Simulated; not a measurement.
The numbers below are computed, except where a source is named.
Question: Coulomb parameter of the 4f shell of the neodymium ion Nd3+ in the model configuration [Xe] 4f1 5d2, as a second difference U = [E(n + 0.5) + E(n - 0.5) - 2 E(n)] / (0.5)^2 with all orbitals relaxed. "Bare": the charge of the atom changes with n. "Screened": the 5d shell takes up the change at fixed total charge, which measures U(4f,4f) + U(5d,5d) - 2 U(4f,5d). Code: a radial shooting solver on a logarithmic mesh with Libxc functionals. Model: scalar-relativistic Kohn-Sham, PBEsol, spin-unpolarised, spherical densities, finite nucleus; Fermi nuclear charge, rms radius 4.9123 fm. Estimate both.

Answer: U(bare) = 19.740 eV, U(screened by 5d) = 6.037 eV, against the Slater integral F0(4f,4f) = 29.005 eV with frozen orbitals.

Cost: 5 timed runs behind this needed 0.09 to 0.11 s of wall time each (median 0.1 s), on one thread (processor not recorded).
